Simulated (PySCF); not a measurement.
# Working out the ionisation energy of At

At [Xe] 4f14 5d10 6s2 6p5 (2P) → At⁺ [Xe] 4f14 5d10 6s2 6p4 (3P). All numbers are calculated (PySCF 2.14, scalar relativity through the core potential, in aug-cc-pVDZ-PP with ECP60MDF). Frozen: 5s2 5p6 5d10. Energies in hartree (1 hartree = 27.21139 eV):

| part | At (lower) | At⁺ (upper) |
| --- | --- | --- |
| UHF | -261.354314 | -261.022562 |
| CCSD correlation | -0.082082 | -0.062152 |
| (T) | -0.001210 | -0.000673 |

Problem. What does Hartree-Fock give?

Solution. (-261.022562) − (-261.354314) = 0.331752 hartree = 9.027 eV.

Problem. What do CCSD and CCSD(T) give?

Solution. The CCSD correlation energies differ by 0.019930 hartree = 0.542 eV and the triples by 0.000537 hartree = 0.015 eV, so CCSD gives 9.569 eV and CCSD(T) 9.584 eV.

Reference: 9.318 eV (measured; NIST Atomic Spectra Database, ionization energies), between the lowest levels; spin-orbit coupling is absent from the calculation.

A double-zeta basis recovers only part of the correlation energy.

What remains against the reference includes basis incompleteness, the frozen core and higher excitations.
